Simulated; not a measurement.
Results of a calculation; reference values are marked as such.
Q: Code: a radial shooting solver on a logarithmic mesh with Libxc functionals. Model: Dirac Kohn-Sham, PBE, spin-unpolarised, spherical densities, finite nucleus; open shells are shared between the two j in proportion to 2j + 1; Fermi nuclear charge, rms radius of each element as measured or else 0.836 A^(1/3) + 0.57 fm. Each species is in its NIST ground configuration. Rank Hs+, Bh+, Sg+, Db+, Rf+ by radius at which the density is 0.001 e/bohr^3 (bohr), largest first.

A: Rf+ 4.57, Db+ 4.52, Sg+ 4.46, Bh+ 4.39, Hs+ 4.32.

Run times: 10 timed runs behind this needed 0.26 to 0.29 s of wall time each (median 0.28 s), on one thread (processor not recorded).
